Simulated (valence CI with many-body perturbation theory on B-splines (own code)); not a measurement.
**Questions on Ra48+**

Method: relativistic CI+MBPT: four valence electrons over a frozen Dirac-Fock core [Kr], radial functions for each j: 7 s, 7 p, 8 d, 6 f, 4 g, 1 h, with the one-electron correlation potential Σ1 (screened to all orders), the two-electron term Σ2, the three-electron term Σ3, Breit, model QED; selected single and double excitations, second order for the rest (own B-spline code, finite nucleus).

No measured spectrum was set against this ion. As an estimate, large intervals hold to a few tenths of a per cent, small ones and those within an open d or f shell to about a per cent. Only levels of the ground parity were solved; by the run's estimate the other parity begins above the list, which can be wrong where configurations are misplaced.

Levels are named by their leading jj configuration (3d3/2^4 stands for four electrons in 3d with j = 3/2), which in mixed levels can hold well under half, so a name can repeat and another be missing.

Rates and lifetimes use the calculated energies. Strong lines usually hold to 10 to 20 %, long lifetimes can be off by a factor of two.

Question: What is the ground level?

Answer: (4d3/2^4) J=0, composition 61 % 4d4 3P + 24 % 4d4 5D + 15 % 4d4 1S.

Question: How well does LS coupling describe the low levels?

Answer: Among the lowest 20 levels the leading LS term, summed over configurations, holds 49 % on average. For single configurations the figures are 49 % in LS and 98 % in jj coupling. Terms mix most in the J = 4 level at 47.79 eV, where the leading one holds 28 %.

Question: What is the ionisation energy?

Answer: 2663.7 eV; NIST lists 2662 ± 4 eV (theoretical).

Question: Name the longest-lived excited levels whose lifetime is computed, and their main decay.

Answer: (4d3/2^2 4d5/2^2) J=6 at 93.77 eV lives 4.85 ms, mostly by E2 to (4d3/2^3 4d5/2) J=4. The lifetime of (4d3/2^3 4d5/2) J=4 is too uncertain to give, and may be longer. The lifetime of (4d3/2^3 4d5/2) J=3 is too uncertain to give, and may be longer.

Time and hardware: the run behind this took 78 s of wall time on one thread of Arm Neoverse N1. The host was shared with other jobs.
